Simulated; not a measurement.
Values are calculated unless marked as measured or tabulated.
All-electron atom: Ac3+ in [Xe] 4f14 5d8 6s2 6p6 5f2 (not the ground configuration). Level of theory: Dirac Kohn-Sham, BLYP, spin-unpolarised, spherical densities, point nucleus; open shells fill j = l - 1/2 first (a radial shooting solver on a logarithmic mesh with Libxc functionals).

Unscreened Slater integrals over Kohn-Sham orbitals (cm^-1). Large and small components are both included. Empty in this configuration: 5f7/2.

| integral | value |
|---|---|
| F0(5f5/2,5f5/2) | 130040 |
| F2(5f5/2,5f5/2) | 64223 |
| F4(5f5/2,5f5/2) | 41555 |
| F0(5f5/2,6p3/2) | 111240 |
| F2(5f5/2,6p3/2) | 51992 |
| G2(5f5/2,6p3/2) | 37575 |
| G4(5f5/2,6p3/2) | 27364 |
| F0(5f5/2,6p1/2) | 119650 |
| G2(5f5/2,6p1/2) | 46315 |
| F0(5f5/2,6s1/2) | 127380 |
| G3(5f5/2,6s1/2) | 43792 |
| F0(5f5/2,5f7/2) | 128670 |
| F2(5f5/2,5f7/2) | 63499 |
| F4(5f5/2,5f7/2) | 41067 |
| G2(5f5/2,5f7/2) | 63448 |
| G4(5f5/2,5f7/2) | 41040 |
| G6(5f5/2,5f7/2) | 29960 |
| F0(6p3/2,6p3/2) | 101740 |
| F2(6p3/2,6p3/2) | 55837 |
| F0(6p3/2,6p1/2) | 107050 |
| G2(6p3/2,6p1/2) | 56022 |
| F0(6p3/2,6s1/2) | 111500 |
| G1(6p3/2,6s1/2) | 67155 |
| F0(6p3/2,5f7/2) | 110480 |
| F2(6p3/2,5f7/2) | 52124 |
| G2(6p3/2,5f7/2) | 38386 |
| G4(6p3/2,5f7/2) | 27841 |
| F0(6p1/2,6p1/2) | 113730 |
| F0(6p1/2,6s1/2) | 119490 |
| G1(6p1/2,6s1/2) | 81926 |
| F0(6p1/2,5f7/2) | 118690 |
| G4(6p1/2,5f7/2) | 33407 |
| F0(6s1/2,6s1/2) | 126540 |
| F0(6s1/2,5f7/2) | 126200 |
| G3(6s1/2,5f7/2) | 43923 |
| F0(5f7/2,5f7/2) | 127350 |
| F2(5f7/2,5f7/2) | 62829 |
| F4(5f7/2,5f7/2) | 40622 |
| F6(5f7/2,5f7/2) | 29648 |

Timing: the calculation behind this took 0.28 s of wall time on one thread of Arm Neoverse N1. The host was shared, so the time is rough.
